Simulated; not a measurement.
## Molecular dynamics of C$_{2}$H$_{9}$BS

Input:

```yaml
crystal:
  periodic: [false, false, false]
  atoms:
    - { symbol: B, position_ang: [-0.033124, 0.268568, 0.05761] }
    - { symbol: H, position_ang: [-0.101107, -0.345839, 1.199257] }
    - { symbol: C, position_ang: [1.396032, 0.009148, -0.580834] }
    - { symbol: H, position_ang: [1.47859, -1.036095, -0.908648] }
    - { symbol: H, position_ang: [1.543554, 0.638666, -1.467351] }
    - { symbol: H, position_ang: [2.233012, 0.198982, 0.102113] }
    - { symbol: C, position_ang: [-1.406688, 0.04857, -0.709507] }
    - { symbol: H, position_ang: [-1.515389, -1.006039, -0.994928] }
    - { symbol: H, position_ang: [-2.295224, 0.317861, -0.125596] }
    - { symbol: H, position_ang: [-1.430236, 0.640495, -1.632658] }
    - { symbol: S, position_ang: [-0.128836, 2.242529, 0.863608] }
    - { symbol: H, position_ang: [1.184579, 2.376853, 1.14946] }
    - { symbol: H, position_ang: [-0.134963, 0.711403, 1.409073] }
basis:
  gaussian: { orbitals: "6-31G*" }
hamiltonian:
  xc: b3lyp
  dispersion: d4
md:
  timestep: 0.5
  n_steps: 107
  ensemble: nve
  temperature: 100.0
  initial_velocities: maxwell_boltzmann
  seed: 11718
```

Command:

```bash
$ dft run input.yaml --threads 2 --pin off --max-ram 3072MiB --backend cpu --events-out ev --progress --plain --runs-dir out
```

It starts at the highest image of a converged band, a first-order saddle point between two minima.

Output, in part (step lines, the closing report, with atoms numbered from 0):

```
md step     0: t =     0.00 fs  T =   100.0 K  F+E_penalty+E_count = -13732.27434352 eV  E_kin = 0.142186 eV  conserved = -13732.13215752 eV  (26 SCF iters)
[... lines left out ...]
Total energy: -13733.29744542 eV, -504.6893723558 hartree
Atom 0 at    -0.017728     0.820228    -0.273506 Å, force     0.353693    -0.468114    -0.150345 eV/Å
Atom 1 at     0.024799    -2.684781     2.361317 Å, force    -0.029228     0.041722     0.087108 eV/Å
Atom 2 at     1.314146     0.055910    -0.488633 Å, force     0.032588    -0.474210     0.440542 eV/Å
Atom 3 at     0.999072    -0.981961    -0.323210 Å, force     0.332156    -0.238307    -0.224683 eV/Å
Atom 4 at     1.716786     0.118981    -1.502649 Å, force     0.280870     0.039613     0.032355 eV/Å
Atom 5 at     2.038402     0.259982     0.306258 Å, force     0.437654     0.215760    -0.449186 eV/Å
Atom 6 at    -1.336691     0.120860    -0.659149 Å, force    -0.491317    -0.431022     0.149618 eV/Å
Atom 7 at    -1.068381    -0.923415    -0.826446 Å, force    -0.409567    -0.225792    -0.214582 eV/Å
Atom 8 at    -1.967880     0.164363     0.237391 Å, force    -0.406001    -0.101987    -0.241888 eV/Å
Atom 9 at    -1.899386     0.482664    -1.518636 Å, force    -0.094265     0.178507    -0.089445 eV/Å
Atom 10 at    -0.126023     2.201504     0.796217 Å, force     0.141157     1.461240     0.706865 eV/Å
Atom 11 at     1.199694     2.434450     0.975666 Å, force    -0.178086     0.037366     0.048821 eV/Å
Atom 12 at    -0.193215    -2.403874     3.016722 Å, force     0.030346    -0.034775    -0.095182 eV/Å
Dipole moment:     0.171802    -0.139153    -0.097537 e Å
```

The steps, from the saved trajectory:

```
time (fs)  T (K)  potential energy less start (eV)  conserved less start (meV/atom)
        0    100                             0.000                             0.00
      1.5     90                             0.015                             0.01
        3     69                             0.045                             0.02
      4.5     52                             0.069                             0.02
        6     41                             0.084                             0.02
      7.5     41                             0.085                             0.03
        9     57                             0.062                             0.03
     10.5     83                             0.025                             0.01
       12    103                            -0.005                             0.01
     13.5    118                            -0.025                             0.02
       15    136                            -0.051                             0.02
     16.5    160                            -0.085                             0.02
       18    195                            -0.135                             0.03
     19.5    251                            -0.215                             0.03
       21    319                            -0.312                             0.02
     22.5    390                            -0.413                             0.01
       24    460                            -0.512                             0.02
     25.5    535                            -0.618                             0.02
       27    617                            -0.735                             0.01
     28.5    702                            -0.856                             0.02
       30    792                            -0.984                             0.01
     31.5    883                            -1.114                             0.00
       33    957                            -1.218                            -0.01
     34.5   1003                            -1.284                            -0.01
       36   1022                            -1.311                            -0.01
     37.5   1016                            -1.302                             0.00
       39    989                            -1.264                             0.00
     40.5    951                            -1.210                             0.02
       42    915                            -1.159                             0.01
     43.5    884                            -1.114                             0.02
       45    859                            -1.079                             0.02
     46.5    846                            -1.061                             0.01
       48    837                            -1.047                             0.01
     49.5    828                            -1.034                             0.01
       51    819                            -1.022                             0.02
     52.5    817                            -1.019                             0.02
```

The run went to its last step. The conserved energy stayed within 0.033 meV per atom of its start (net change 0.01 meV per atom), so the integration is sound. The kinetic energy rose, since the run started high on the potential surface and went downhill. It ends in pieces (C2H7BS + H2), so much of that is their flight and rotation, not heat. A run of 0.053 ps of so small a system gives no equilibrium averages. The orbitals stay closed-shell, which can raise the energy where a bond breaks towards radicals; this wasn't checked here.

Between its relaxed ends the band would form B1–S11, H2–H13 and break B1–H2, S11–H13. These pairs go: B1–S11 2.13 → 1.75 Å, H2–H13 1.08 → 0.75 Å, B1–H2 1.30 → 4.39 Å, S11–H13 1.63 → 5.11 Å. In the last frame they stand as after the step (other bonds may differ from the relaxed reactants and products). Also parted: B1–H13 1.43 → 4.61 Å. It ends as C2H7BS + H2. Pairs count as bonded within 1.25 times the sum of covalent radii (0.12 Å more for H–H).

Last frame:

```xyz
13
Properties=species:S:1:pos:R:3
B -0.018 0.820 -0.274
H 0.025 -2.685 2.361
C 1.314 0.056 -0.489
H 0.999 -0.982 -0.323
H 1.717 0.119 -1.503
H 2.038 0.260 0.306
C -1.337 0.121 -0.659
H -1.068 -0.923 -0.826
H -1.968 0.164 0.237
H -1.899 0.483 -1.519
S -0.126 2.201 0.796
H 1.200 2.434 0.976
H -0.193 -2.404 3.017
```

The run took 11 min on 2 threads of AMD EPYC 7571, on a shared host, peak memory 0.2 GiB.
